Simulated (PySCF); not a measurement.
C4H12GaNO (SMILES C[O][Ga]([CH3])[N](C)C), singlet, at a GFN2-xTB geometry (such geometries of metal compounds can be far from the true shape); PySCF with CASSCF(4,6)/STO-3G.

The PySCF input:
```python
from pyscf import gto, scf, mcscf
import numpy

mol = gto.Mole()
mol.atom = '''
    Ga    0.421390   -0.240941    0.068767
    C     2.133861   -0.866522    0.952126
    H     1.919265   -1.531353    1.788151
    H     2.710031   -0.018802    1.320863
    H     2.711436   -1.404100    0.202039
    O     0.276932   -0.856930   -1.548997
    C    -0.382415   -1.029976   -2.782124
    H    -0.087514   -0.242645   -3.481297
    H    -0.092659   -1.999394   -3.198635
    H    -1.469655   -1.009851   -2.668466
    N    -0.813916    0.948306    0.804300
    C    -2.038612    1.368339    0.154432
    C    -0.728566    1.364872    2.187718
    H    -2.927221    0.969404    0.663217
    H    -2.116997    2.463401    0.143087
    H    -2.035514    1.010760   -0.877985
    H    -0.732239    2.459423    2.266378
    H    -1.568249    0.979582    2.781239
    H     0.202563    0.989770    2.618598
'''
mol.basis = 'sto-3g'
mol.charge = 0
mol.spin = 0
mol.verbose = 4
mol.build()

mf = scf.RHF(mol)
mf.kernel()
mc = mcscf.CASSCF(mf, 6, 4)
mc.fix_spin_(ss=0.0)
mc.kernel()
occ = numpy.linalg.eigvalsh(mc.fcisolver.make_rdm1(mc.ci, mc.ncas, mc.nelecas))[::-1]
ss = mc.fcisolver.spin_square(mc.ci, mc.ncas, mc.nelecas)[0]
print('natural occupations', occ.round(4), ' <S^2>', round(ss, 4))
```

### Question
Write the output that PySCF gives for this input, abridged.

### Answer

```
PySCF version 2.14.0

[INPUT] verbose = 4
[INPUT] num. atoms = 19
[INPUT] num. electrons = 82
[INPUT] charge = 0
[INPUT] spin (= nelec alpha-beta = 2S) = 0
[INPUT] symmetry False subgroup None
[INPUT] Mole.unit = angstrom
[INPUT] Symbol           X                Y                Z      unit          X                Y                Z       unit  Magmom
[...]
nuclear repulsion = 569.814280318254
number of shells = 38
number of NR pGTOs = 180
number of NR cGTOs = 60
basis = sto-3g
ecp = {}

******** <class 'pyscf.scf.hf.RHF'> ********
method = RHF
initial guess = minao
damping factor = 0
level_shift factor = 0
DIIS = <class 'pyscf.scf.diis.CDIIS'>
diis_start_cycle = 1
diis_space = 8
diis_damp = 0
SCF conv_tol = 1e-09
SCF conv_tol_grad = None
SCF max_cycles = 50
direct_scf = True
direct_scf_tol = 1e-13
Set gradient conv threshold to 3.16228e-05
Initial guess from minao.
init E= -2183.43453197611
[...]
cycle= 1 E= -2184.8551668398  delta_E= -1.42  |g|= 0.741  |ddm|= 5.05
[...]
cycle= 2 E= -2185.09518180667  delta_E= -0.24  |g|= 0.231  |ddm|= 1.57
[...]
cycle= 3 E= -2185.1126801301  delta_E= -0.0175  |g|= 0.0597  |ddm|= 0.379
[...]
cycle= 4 E= -2185.11434669207  delta_E= -0.00167  |g|= 0.0173  |ddm|= 0.115
[...]
cycle= 5 E= -2185.11455890238  delta_E= -0.000212  |g|= 0.00585  |ddm|= 0.0485
[...]
cycle= 6 E= -2185.11459620501  delta_E= -3.73e-05  |g|= 0.00333  |ddm|= 0.019
[...]
cycle= 7 E= -2185.11461620105  delta_E= -2e-05  |g|= 0.00128  |ddm|= 0.0204
[...]
cycle= 8 E= -2185.11461949017  delta_E= -3.29e-06  |g|= 0.000547  |ddm|= 0.0084
[...]
cycle= 9 E= -2185.11462017573  delta_E= -6.86e-07  |g|= 0.000196  |ddm|= 0.00424
[...]
cycle= 10 E= -2185.11462026601  delta_E= -9.03e-08  |g|= 8.53e-05  |ddm|= 0.00131
[...]
cycle= 11 E= -2185.11462028385  delta_E= -1.78e-08  |g|= 4.58e-05  |ddm|= 0.000519
[...]
cycle= 12 E= -2185.11462028962  delta_E= -5.78e-09  |g|= 2.14e-05  |ddm|= 0.000333
[...]
cycle= 13 E= -2185.1146202909  delta_E= -1.28e-09  |g|= 7.01e-06  |ddm|= 0.000187
[...]
cycle= 14 E= -2185.114620291  delta_E= -9.73e-11  |g|= 2.81e-06  |ddm|= 5.11e-05
[...]
Extra cycle  E= -2185.11462029102  delta_E= -2.36e-11  |g|= 1.84e-06  |ddm|= 8.28e-06
converged SCF energy = -2185.11462029102

******** <class 'pyscf.mcscf.mc1step.CASSCF'> ********
CAS (2e+2e, 6o), ncore = 39, nvir = 15
max_cycle_macro = 50
max_cycle_micro = 4
conv_tol = 1e-07
conv_tol_grad = None
orbital rotation max_stepsize = 0.02
orbital rotation threshold for CI restart = 0.01
augmented hessian ah_max_cycle = 30
augmented hessian ah_conv_tol = 1e-12
augmented hessian ah_linear dependence = 1e-14
augmented hessian ah_level shift = 1e-08
augmented hessian ah_start_tol = 2.5
augmented hessian ah_start_cycle = 3
augmented hessian ah_grad_trust_region = 3
kf_trust_region = 3
kf_interval = 4
ci_response_space = 4
ci_grad_trust_region = 3
with_dep4 0
natorb = False
canonicalization = True
sorting_mo_energy = False
ao2mo_level = 2
internal_rotation = False
******** <class 'pyscf.fci.addons.SpinPenaltyFCISolver'> ********
max. cycles = 50
conv_tol = 1e-08
davidson only = True
linear dependence = 1e-12
level shift = 0.001
max iter space = 12
nroots = 1
pspace_size = 400
spin = None
CASCI E = -2185.11936060923  S^2 = 0.0000000
Set conv_tol_grad to 0.000316228
macro iter   1 ( 21 JK    4 micro), CASSCF E = -2185.12512581907  dE = -5.76520984e-03  S^2 = 0.0000000
               |grad[o]|=0.016  |grad[c]|=0.039  |ddm|=0.0463  |maxRot[o]|=0.211
macro iter   2 ( 21 JK    4 micro), CASSCF E = -2185.12768923030  dE = -2.56341123e-03  S^2 = 0.0000000
               |grad[o]|=0.017  |grad[c]|=0.0117  |ddm|=0.021  |maxRot[o]|=0.0953
macro iter   3 (  7 JK    2 micro), CASSCF E = -2185.13034810503  dE = -2.65887473e-03  S^2 = 0.0000000
               |grad[o]|=0.0139  |grad[c]|=0.0161  |ddm|=0.0387  |maxRot[o]|=0.0698
macro iter   4 (  7 JK    2 micro), CASSCF E = -2185.13306918089  dE = -2.72107585e-03  S^2 = 0.0000000
               |grad[o]|=0.0143  |grad[c]|=0.0102  |ddm|=0.0335  |maxRot[o]|=0.0698
macro iter   5 (  7 JK    2 micro), CASSCF E = -2185.13562777294  dE = -2.55859205e-03  S^2 = 0.0000000
               |grad[o]|=0.0142  |grad[c]|=0.00304  |ddm|=0.0261  |maxRot[o]|=0.0698
macro iter   6 ( 17 JK    4 micro), CASSCF E = -2185.13601414749  dE = -3.86374548e-04  S^2 = 0.0000000
               |grad[o]|=0.0137  |grad[c]|=0.0142  |ddm|=0.0107  |maxRot[o]|=0.0868
macro iter   7 (  7 JK    2 micro), CASSCF E = -2185.13865702963  dE = -2.64288214e-03  S^2 = 0.0000000
               |grad[o]|=0.011  |grad[c]|=0.00539  |ddm|=0.0253  |maxRot[o]|=0.0691
macro iter   8 (  7 JK    2 micro), CASSCF E = -2185.14087691880  dE = -2.21988917e-03  S^2 = 0.0000000
               |grad[o]|=0.0101  |grad[c]|=0.0146  |ddm|=0.0185  |maxRot[o]|=0.0695
macro iter   9 ( 21 JK    4 micro), CASSCF E = -2185.14054710742  dE =  3.29811384e-04  S^2 = 0.0000000
               |grad[o]|=0.00914  |grad[c]|=0.0279  |ddm|=0.021  |maxRot[o]|=0.289
macro iter  10 ( 21 JK    4 micro), CASSCF E = -2185.14166759763  dE = -1.12049021e-03  S^2 = 0.0000000
               |grad[o]|=0.0126  |grad[c]|=0.00377  |ddm|=0.00536  |maxRot[o]|=0.086
macro iter  11 ( 21 JK    4 micro), CASSCF E = -2185.14277425118  dE = -1.10665355e-03  S^2 = 0.0000000
               |grad[o]|=0.00984  |grad[c]|=0.00789  |ddm|=0.0061  |maxRot[o]|=0.163
macro iter  12 ( 21 JK    4 micro), CASSCF E = -2185.14308323518  dE = -3.08984005e-04  S^2 = 0.0000000
               |grad[o]|=0.00776  |grad[c]|=0.0101  |ddm|=0.00542  |maxRot[o]|=0.136
macro iter  13 (  7 JK    2 micro), CASSCF E = -2185.14424394991  dE = -1.16071472e-03  S^2 = 0.0000000
               |grad[o]|=0.00816  |grad[c]|=0.00144  |ddm|=0.00827  |maxRot[o]|=0.0505
macro iter  14 ( 21 JK    4 micro), CASSCF E = -2185.14252166910  dE =  1.72228080e-03  S^2 = 0.0000000
               |grad[o]|=0.00526  |grad[c]|=0.00502  |ddm|=0.00622  |maxRot[o]|=0.187
[...]
macro iter  22 ( 21 JK    4 micro), CASSCF E = -2185.14448415675  dE =  2.95822515e-05  S^2 = 0.0000000
               |grad[o]|=0.00547  |grad[c]|=0.00788  |ddm|=0.00715  |maxRot[o]|=0.00343
macro iter  23 ( 21 JK    4 micro), CASSCF E = -2185.14494026266  dE = -4.56105909e-04  S^2 = 0.0000000
               |grad[o]|=0.0055  |grad[c]|=0.00214  |ddm|=0.0022  |maxRot[o]|=0.0258
macro iter  24 ( 21 JK    4 micro), CASSCF E = -2185.14495357153  dE = -1.33088670e-05  S^2 = 0.0000000
               |grad[o]|=0.00452  |grad[c]|=0.00568  |ddm|=0.00543  |maxRot[o]|=0.00294
macro iter  25 (  7 JK    2 micro), CASSCF E = -2185.14555631985  dE = -6.02748324e-04  S^2 = 0.0000000
               |grad[o]|=0.0045  |grad[c]|=0.00335  |ddm|=0.00673  |maxRot[o]|=0.0443
macro iter  26 (  7 JK    2 micro), CASSCF E = -2185.14594923125  dE = -3.92911395e-04  S^2 = 0.0000000
               |grad[o]|=0.00378  |grad[c]|=0.00299  |ddm|=0.00594  |maxRot[o]|=0.0557
macro iter  27 ( 15 JK    4 micro), CASSCF E = -2185.14488521450  dE =  1.06401675e-03  S^2 = 0.0000000
               |grad[o]|=0.00373  |grad[c]|=0.0134  |ddm|=0.0201  |maxRot[o]|=0.0979
macro iter  28 ( 21 JK    4 micro), CASSCF E = -2185.14493912182  dE = -5.39073217e-05  S^2 = 0.0000000
               |grad[o]|=0.00615  |grad[c]|=0.00386  |ddm|=0.00195  |maxRot[o]|=0.00498
macro iter  29 (  7 JK    2 micro), CASSCF E = -2185.14546760156  dE = -5.28479748e-04  S^2 = 0.0000000
               |grad[o]|=0.00485  |grad[c]|=0.00228  |ddm|=0.00537  |maxRot[o]|=0.0362
macro iter  30 (  7 JK    2 micro), CASSCF E = -2185.14590428229  dE = -4.36680726e-04  S^2 = 0.0000000
               |grad[o]|=0.00343  |grad[c]|=0.00297  |ddm|=0.00561  |maxRot[o]|=0.0503
macro iter  31 (  6 JK    2 micro), CASSCF E = -2185.14604741745  dE = -1.43135160e-04  S^2 = 0.0000000
               |grad[o]|=0.00326  |grad[c]|=0.00117  |ddm|=0.00439  |maxRot[o]|=0.041
macro iter  32 ( 14 JK    4 micro), CASSCF E = -2185.14606013055  dE = -1.27130961e-05  S^2 = 0.0000000
               |grad[o]|=0.00266  |grad[c]|=0.00223  |ddm|=0.00407  |maxRot[o]|=0.0092
macro iter  33 ( 16 JK    4 micro), CASSCF E = -2185.14527676446  dE =  7.83366088e-04  S^2 = 0.0000000
               |grad[o]|=0.000852  |grad[c]|=0.0134  |ddm|=0.0198  |maxRot[o]|=0.0996
macro iter  34 ( 21 JK    4 micro), CASSCF E = -2185.14528118860  dE = -4.42413966e-06  S^2 = 0.0000000
               |grad[o]|=0.00556  |grad[c]|=0.00402  |ddm|=0.00191  |maxRot[o]|=0.00259
macro iter  35 (  7 JK    2 micro), CASSCF E = -2185.14575876000  dE = -4.77571401e-04  S^2 = 0.0000000
               |grad[o]|=0.00436  |grad[c]|=0.00238  |ddm|=0.0047  |maxRot[o]|=0.0375
macro iter  36 (  6 JK    2 micro), CASSCF E = -2185.14598545284  dE = -2.26692836e-04  S^2 = 0.0000000
               |grad[o]|=0.00256  |grad[c]|=0.00131  |ddm|=0.00306  |maxRot[o]|=0.0366
macro iter  37 ( 15 JK    4 micro), CASSCF E = -2185.14497607440  dE =  1.00937843e-03  S^2 = 0.0000000
               |grad[o]|=0.00233  |grad[c]|=0.0132  |ddm|=0.0193  |maxRot[o]|=0.0939
macro iter  38 ( 21 JK    4 micro), CASSCF E = -2185.14499999465  dE = -2.39202404e-05  S^2 = 0.0000000
               |grad[o]|=0.00607  |grad[c]|=0.00396  |ddm|=0.00245  |maxRot[o]|=0.00443
macro iter  39 (  7 JK    2 micro), CASSCF E = -2185.14555023057  dE = -5.50235927e-04  S^2 = 0.0000000
               |grad[o]|=0.00489  |grad[c]|=0.00265  |ddm|=0.0055  |maxRot[o]|=0.0354
macro iter  40 (  7 JK    2 micro), CASSCF E = -2185.14595207311  dE = -4.01842534e-04  S^2 = 0.0000000
               |grad[o]|=0.00318  |grad[c]|=0.00287  |ddm|=0.00509  |maxRot[o]|=0.0498
macro iter  41 ( 15 JK    4 micro), CASSCF E = -2185.14488409352  dE =  1.06797959e-03  S^2 = 0.0000000
               |grad[o]|=0.003  |grad[c]|=0.0133  |ddm|=0.0192  |maxRot[o]|=0.0926
macro iter  42 ( 21 JK    4 micro), CASSCF E = -2185.14490865990  dE = -2.45663823e-05  S^2 = 0.0000000
               |grad[o]|=0.0061  |grad[c]|=0.00399  |ddm|=0.00237  |maxRot[o]|=0.00409
macro iter  43 (  7 JK    2 micro), CASSCF E = -2185.14547807398  dE = -5.69414080e-04  S^2 = 0.0000000
               |grad[o]|=0.00497  |grad[c]|=0.00274  |ddm|=0.0057  |maxRot[o]|=0.0352
macro iter  44 (  7 JK    2 micro), CASSCF E = -2185.14591745607  dE = -4.39382088e-04  S^2 = 0.0000000
               |grad[o]|=0.00338  |grad[c]|=0.00314  |ddm|=0.00543  |maxRot[o]|=0.0496
macro iter  45 ( 15 JK    4 micro), CASSCF E = -2185.14476388998  dE =  1.15356609e-03  S^2 = 0.0000000
               |grad[o]|=0.0032  |grad[c]|=0.0138  |ddm|=0.0196  |maxRot[o]|=0.0924
macro iter  46 ( 21 JK    4 micro), CASSCF E = -2185.14479469472  dE = -3.08047461e-05  S^2 = 0.0000000
               |grad[o]|=0.0063  |grad[c]|=0.00407  |ddm|=0.00248  |maxRot[o]|=0.00412
macro iter  47 (  7 JK    2 micro), CASSCF E = -2185.14539156954  dE = -5.96874816e-04  S^2 = 0.0000000
               |grad[o]|=0.00514  |grad[c]|=0.00289  |ddm|=0.00601  |maxRot[o]|=0.0352
macro iter  48 (  7 JK    2 micro), CASSCF E = -2185.14587704375  dE = -4.85474211e-04  S^2 = 0.0000000
               |grad[o]|=0.0036  |grad[c]|=0.00351  |ddm|=0.0059  |maxRot[o]|=0.0496
macro iter  49 (  6 JK    2 micro), CASSCF E = -2185.14603906718  dE = -1.62023432e-04  S^2 = 0.0000000
               |grad[o]|=0.00341  |grad[c]|=0.00135  |ddm|=0.00436  |maxRot[o]|=0.0417
macro iter  50 ( 12 JK    4 micro), CASSCF E = -2185.14604220484  dE = -3.13765304e-06  S^2 = 0.0000000
               |grad[o]|=0.00281  |grad[c]|=0.00222  |ddm|=0.00424  |maxRot[o]|=0.00937
1-step CASSCF not converged,  50 macro (668 JK 154 micro) steps
CASSCF canonicalization
Density matrix diagonal elements [1.96891551 1.96353587 0.03210425 0.0245403  0.00501997 0.0058841 ]
CASSCF energy = -2185.14604220484
CASCI E = -2185.14604220484  E(CI) = -4.62567763481411  S^2 = 0.0000000
natural occupations [1.9731e+00 1.9667e+00 3.2800e-02 2.4100e-02 2.1000e-03 1.1000e-03]  <S^2> 0.0
```

The run did not converge; its last values are not results.
